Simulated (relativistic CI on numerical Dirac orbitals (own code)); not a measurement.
## Calculated levels, Bk V

Calculated at this level of theory: Dirac-Coulomb-Breit CI, orbitals from a KLI potential per configuration, model QED (radiative potential, 1s self-energy scaled to tabulated hydrogen-like ionisation energies), valence Slater integrals scaled by 0.85, P86 correlation energy added to each configuration (own radial code, finite nucleus).

CI space (outside the closed core [Xe] 4f14 5d10 6s2): 5f7.6p6, 5f6.6p6.6d, 5f6.6p6.7s, 5f9.6p4, 5f8.6p5, 5f6.6p6.8s, 5f6.6p6.9s. Levels of other configurations are missing.

The lowest level is 5f7.6p6 8S°_7/2, with 76 % of that term; Hund's rules for 5f7.6p6 give 8S° with J = 7/2, in agreement.

| No. | Configuration | Term | J | E (cm⁻¹) | % | Next component (%) | jj configuration (%) |
| --- | --- | --- | --- | --- | --- | --- | --- |
| 1 | 5f7.6p6 | 8S° | 7/2 | 0.0 | 76 | 19 6P° | 5f5/2^4 5f7/2^3 (35) |
| 2 | 5f7.6p6 | 4D° | 7/2 | 18666.2 | 19 | 11 8S° | 5f7/2 (67) |
| 3 | 5f7.6p6 | 6P° | 5/2 | 22758.5 | 44 | 29 6D° | 5f5/2^5 5f7/2^2 (52) |
| 4 | 5f7.6p6 | 6I° | 7/2 | 24222.7 | 41 | 25 4H° | 5f5/2^5 5f7/2^2 (62) |
| 5 | 5f7.6p6 | 6P° | 3/2 | 25356.0 | 59 | 23 6D° | 5f5/2^4 5f7/2^3 (45) |
| 6 | 5f7.6p6 | 6I° | 9/2 | 25711.4 | 44 | 22 4H° | 5f5/2^5 5f7/2^2 (70) |
| 7 | 5f7.6p6 | 6I° | 17/2 | 27735.5 | 65 | 25 4K° | 5f5/2^5 5f7/2^2 (45) |
| 8 | 5f7.6p6 | 6I° | 11/2 | 28260.8 | 66 | 16 4H° | 5f5/2^4 5f7/2^3 (44) |
| 9 | 5f7.6p6 | 6I° | 13/2 | 29311.9 | 70 | 10 4H° | 5f5/2^4 5f7/2^3 (40) |
| 10 | 5f7.6p6 | 6I° | 15/2 | 29781.8 | 77 | 14 4K° | 5f5/2^4 5f7/2^3 (50) |
| 11 | 5f7.6p6 | 6D° | 9/2 | 29796.6 | 42 | 21 6I° | 5f5/2^4 5f7/2^3 (67) |
| 12 | 5f7.6p6 | 6D° | 7/2 | 32252.4 | 31 | 21 4D° | 5f5/2^5 5f7/2^2 (42) |
| 13 | 5f7.6p6 | 4G° | 5/2 | 34420.8 | 20 | 20 6G° | 5f5/2^5 5f7/2^2 (49) |
| 14 | 5f7.6p6 | 6I° | 7/2 | 34483.7 | 24 | 13 6P° | 5f5/2^4 5f7/2^3 (45) |
| 15 | 5f7.6p6 | 6D° | 1/2 | 34725.6 | 89 | 5 4P° | 5f5/2^4 5f7/2^3 (49) |
| 16 | 5f7.6p6 | 6D° | 5/2 | 35153.9 | 38 | 25 6P° | 5f5/2^4 5f7/2^3 (38) |
| 17 | 5f7.6p6 | 6D° | 3/2 | 35462.7 | 53 | 23 6P° | 5f5/2^4 5f7/2^3 (48) |
| 18 | 5f7.6p6 | 6G° | 11/2 | 36527.1 | 33 | 27 6F° | 5f5/2^4 5f7/2^3 (46) |
| 19 | 5f7.6p6 | 6G° | 9/2 | 37442.7 | 25 | 15 6D° | 5f5/2^5 5f7/2^2 (48) |
| 20 | 5f7.6p6 | 6G° | 3/2 | 37746.2 | 34 | 26 4F° | 5f5/2^4 5f7/2^3 (59) |
| 21 | 5f7.6p6 | 4N° | 17/2 | 38631.1 | 30 | 27 2M° | 5f5/2^5 5f7/2^2 (46) |
| 22 | 5f7.6p6 | 4H° | 13/2 | 39920.8 | 26 | 20 6G° | 5f5/2^5 5f7/2^2 (48) |
| 23 | 5f7.6p6 | 4G° | 11/2 | 40420.4 | 24 | 16 2H° | 5f5/2^5 5f7/2^2 (52) |
| 24 | 5f7.6p6 | 4G° | 9/2 | 40840.1 | 24 | 17 6I° | 5f5/2^3 5f7/2^4 (40) |
| 25 | 5f7.6p6 | 6G° | 13/2 | 40861.1 | 36 | 24 6H° | 5f5/2^4 5f7/2^3 (44) |
| 26 | 5f7.6p6 | 6G° | 7/2 | 41336.8 | 31 | 14 2G° | 5f5/2^4 5f7/2^3 (53) |
| 27 | 5f7.6p6 | 4D° | 1/2 | 41517.1 | 49 | 44 6F° | 5f5/2^4 5f7/2^3 (45) |
| 28 | 5f7.6p6 | 4F° | 7/2 | 42269.6 | 25 | 23 6F° | 5f5/2^4 5f7/2^3 (44) |
| 29 | 5f7.6p6 | 4L° | 13/2 | 43964.0 | 37 | 24 4H° | 5f5/2^4 5f7/2^3 (78) |
| 30 | 5f7.6p6 | 4N° | 19/2 | 44039.2 | 48 | 23 4L° | 5f5/2^4 5f7/2^3 (91) |

Energies count from the lowest computed level; ° marks odd parity. Filled j subshells are mostly left out of the jj labels.

The mean weight of the leading LS term, summed over parents, in these 30 levels is 43 %, and that of the leading jj configuration (from the same eigenvectors) 51 %.

At this charge configurations can still be misplaced by up to about 7 % of their energy. Levels and lines within the n = 5 or 6 shells can be off by up to 10 % or somewhat more, and those that change n by about 2 %, since core polarisation is missing.

LS names give the leading component of a level, which can be under half, so a name can repeat, a term be missing and a line seem to break the LS rules.

The run behind this took 19 s (wall time) on one thread (processor not recorded).
